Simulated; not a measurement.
[W(SiF3)(CO)5]- (SiWC₅O₅F₃⁻), relaxed as a triplet with UKS r2SCAN-D4/def2-SVP, starting from the r2SCAN-D4/def2-SVP geometry of the charge -1 singlet. Force threshold 0.03 eV/Å.

In the def2 sets W takes a core potential; there is no spin–orbit coupling. The highest occupied level of the charge -1 triplet lies above zero (up to 0.48 eV). The electron is either unbound and held by the finite basis, or the level is raised by self-interaction error. At r2SCAN-D4/def2-SVP a singlet of charge -1 lies 2.75 eV below the triplet, each at its own geometry.

Start:

```xyz
15

W     0.143    0.583   -0.011
Si   -0.476   -1.912    0.022
F    -0.168   -2.727    1.417
F     0.256   -2.890   -1.079
F    -2.055   -2.301   -0.226
C     0.640    2.546   -0.016
O     0.928    3.674   -0.014
C     1.060    0.194   -1.808
O     1.563   -0.068   -2.818
C    -0.845    0.690    1.786
O    -1.414    0.710    2.795
C     1.848    0.003    0.975
O     2.797   -0.367    1.527
C    -1.635    0.872   -0.998
O    -2.645    0.991   -1.553
```

```
step  energy (eV)  largest force component (eV/Å)  SCF passes
   1  -33250.6932                           1.421          74
   2  -33250.8612                           0.665          56
   3  -33250.9448                           0.866          47
   4  -33251.0385                           1.036          39
   5  -33251.0982                           0.703          37
   6  -33251.0994                           0.924          41
   7  -33251.1291                           0.149          32
   8  -33251.1325                           0.069          35
   9  -33251.1360                           0.233          32
  10  -33251.1395                           0.164          33
  11  -33251.1439                           0.129          32
  12  -33251.1579                           0.347          39
  13  -33251.1744                           0.830          37
  14  -33251.1909                           1.037          36
  15  -33251.2158                           0.899          36
  16  -33251.2280                           0.780          32
  17  -33251.2406                           0.583          35
  18  -33251.2490                           0.225          32
  19  -33251.2545                           0.093          29
  20  -33251.2588                           0.049          30
  21  -33251.2604                           0.084          27
  22  -33251.2610                           0.048          28
  23  -33251.2613                           0.018          27
```

Force components are those of the run's own axes.

End:

Cartesian coordinates in Å:
```
W -0.255 0.550 0.122
Si 0.058 -1.928 -0.140
F -0.119 -2.842 1.205
F 1.533 -2.377 -0.673
F -0.939 -2.687 -1.191
C 1.051 2.008 -0.233
O 1.876 2.794 -0.465
C 0.099 0.107 -1.846
O 0.249 -0.108 -2.988
C -0.906 1.038 2.066
O -1.144 1.213 3.197
C 1.215 -0.098 1.394
O 2.028 -0.433 2.168
C -1.938 1.233 -0.946
O -2.807 1.529 -1.669
```

By distances, no bond broke or formed. The bond that changes most is W1–Si2, from 2.57 to 2.51 Å (atoms count from 1).

No frequencies were taken in this run, so the end may be a saddle point.

It took 10 min on 4 threads of Intel Xeon on a shared host.
